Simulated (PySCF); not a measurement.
**Computed vibrations of Gd(HCOO)3**

Gd(HCOO)3 (singlet in the valence; each metal's 4f electrons, 7 of them, lie in its core potential, out of spins and levels). PySCF 2.14.0, RKS PBE0, Gd lcecp-1-SVP with ECP53, O def2-SVP, C def2-SVP, H def2-SVP; non-relativistic Hamiltonian with scalar-relativistic core potentials where named; density fitting; no spin-orbit coupling. Central differences of gradients.

```xyz
13

Gd    0.0000    0.0000    0.0000
O     2.0832    0.0000    1.0988
O     2.0832    0.0000   -1.0988
C     2.7006    0.0000    0.0000
H     3.8107    0.0000    0.0000
O    -1.0416    1.8041    1.0988
O    -1.0416    1.8041   -1.0988
C    -1.3503    2.3388    0.0000
H    -1.9054    3.3002    0.0000
O    -1.0416   -1.8041    1.0988
O    -1.0416   -1.8041   -1.0988
C    -1.3503   -2.3388    0.0000
H    -1.9054   -3.3002    0.0000
```

Run from Python with OMP_NUM_THREADS=4. Where DIIS fails, smearing, a level shift and second-order steps follow.
It took 4.6 min on 4 threads of Intel(R) Xeon(R) Processor @ 2.70GHz (shared host).

What are the harmonic wavenumbers and infrared intensities?

Modes are labelled in D3h; negative numbers are unstable modes, those under 60 cm⁻¹ near the noise; a finer grid moves soft modes by up to 10 cm⁻¹.
| cm⁻¹ | km/mol | symmetry |
| --- | --- | --- |
| -59 | – | a1'' |
| 18 | 0.0 | e'' |
| 18 | 0.0 | e'' |
| 53 | 5.4 | a2'' |
| 72 | 0.2 | e' |
| 72 | 0.2 | e' |
| 216 | 0.0 | a2' |
| 246 | 13.8 | e' |
| 246 | 13.8 | e' |
| 259 | 11.5 | a2'' |
| 272 | 0.0 | e'' |
| 272 | 0.0 | e'' |
| 300 | 0.0 | a1' |
| 330 | 138.6 | e' |
| 330 | 138.6 | e' |
| 829 | 123.2 | e' |
| 829 | 123.2 | e' |
| 845 | 0.0 | a1' |
| 1086 | 0.0 | a2' |
| 1087 | 0.2 | e' |
| 1087 | 0.2 | e' |
| 1348 | 0.0 | e'' |
| 1348 | 0.0 | e'' |
| 1349 | 148.5 | a2'' |
| 1438 | 242.7 | e' |
| 1438 | 242.7 | e' |
| 1445 | 0.0 | a1' |
| 1654 | 0.0 | e'' |
| 1654 | 0.0 | e'' |
| 1678 | 1058.9 | a2'' |
| 3075 | 108.7 | e' |
| 3075 | 108.7 | e' |
| 3076 | 0.0 | a1' |

Is this a minimum?

Probably not: 1 unstable, though so soft as to be near the noise; the lowest moves the atoms so:
```
Gd   0.00  0.00  0.00
O    0.00 -0.41  0.00
O    0.00  0.41  0.00
C    0.00  0.00  0.00
H    0.00  0.00  0.00
O    0.35  0.20  0.00
O   -0.35 -0.20  0.00
C    0.00  0.00  0.00
H    0.00  0.00  0.00
O   -0.35  0.20  0.00
O    0.35 -0.20  0.00
C    0.00  0.00  0.00
H    0.00  0.00  0.00
```

An lcecp potential fixes the number of 4f electrons, so in runs with it no electron can move into or out of that shell.
